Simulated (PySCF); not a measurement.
Structure elucidation problem

The spectra below were simulated for a compound C5H7NO2Si.

¹H NMR (500 MHz, computed): δ 8.26 (s, 1H), 7.06 (m, 1H), 6.94 (m, 1H), 5.94 (m, 1H), 5.13 (s, 3H).

¹³C{¹H} NMR (computed): δ 157.4 (C), 147.5 (C), 146.7 (CH), 128.3 (CH), 127.0 (CH2).

[PySCF: GFN2-xTB geometry; NMR shieldings at PBE0/pcSseg-1/GIAO; gas phase; no relativistic terms; one averaged value for each set of equivalent atoms; single conformer]

Shifts are taken against calculated references (same method and geometry level): ¹H and ¹³C against TMS.

Question: Which of these isomers gave the spectra?
A. CO[C@@H](C#N)[SiH2]C=C=O
B. C=Cc1nocc1O[SiH3]
C. C=NC1=CCOC(=O)[SiH2]1
D. N#C[C@H]1C[Si@H](C(=O)O)C1
E. C=C[C@@H](C=O)O[SiH2]C#N
F. C=C(C#N)C[SiH2]C(=O)O

Answer: B. 

1. Rings plus π bonds: 4 (1 ring in the answer).
2. 5 carbon signals for 5 carbons: no two carbons are equivalent.
3. Carbon types of the structure: 2 × C, 2 × CH, 1 × CH2, leaving 3 H on heteroatoms.
4. δC 157.4: substituted aromatic carbon next to a ring nitrogen.
5. δC 147.5: aromatic carbon bearing oxygen; σ withdrawal by the attached heteroatom moves it downfield of the ring CH carbons.
6. δC 146.7: aromatic CH next to the ring oxygen.
7. δC 128.3: alkene CH; as expected for a trigonal carbon in a double bond.
8. δC 127.0: terminal =CH2 carbon; as expected for a trigonal carbon in a double bond.

The others: C=C(C#N)C[SiH2]C(=O)O would give 4 signals for carbon-bound and other non-exchanging H, not 5; CO[C@@H](C#N)[SiH2]C=C=O has carbons computed at 182.3, 121.2, 61.9, 59.4, -6.8, with a different DEPT pattern; C=NC1=CCOC(=O)[SiH2]1 has carbons computed at 186.2, 162.7, 148.1, 117.8, 66.8, with a different DEPT pattern; C=C[C@@H](C=O)O[SiH2]C#N would give 7 signals for carbon-bound and other non-exchanging H, not 5; N#C[C@H]1C[Si@H](C(=O)O)C1 would give 4 carbon signals, not 5.

Shifts are as computed. Against solution values, carbons near 30 ppm lie about +3 ppm off and those near 130 ppm about +5 ppm. Of 1309 compounds with measured shifts, 239 miss one by over three times the rms of a fit or turn the order of signals round; such compounds aren't used in these exercises. Multiplicities follow the n + 1 count of equivalent neighbours, as no J values were calculated; m marks all less simple cases, F and P coupling included.

Run times: 6 timed runs behind this (PBE0/pcSseg-1 NMR shielding; inputs of 16 atoms) needed 30 to 71 s of wall time each (median 52 s), on one thread of various Arm Neoverse and Intel Xeon processors. The hosts were shared, so the times are rough.
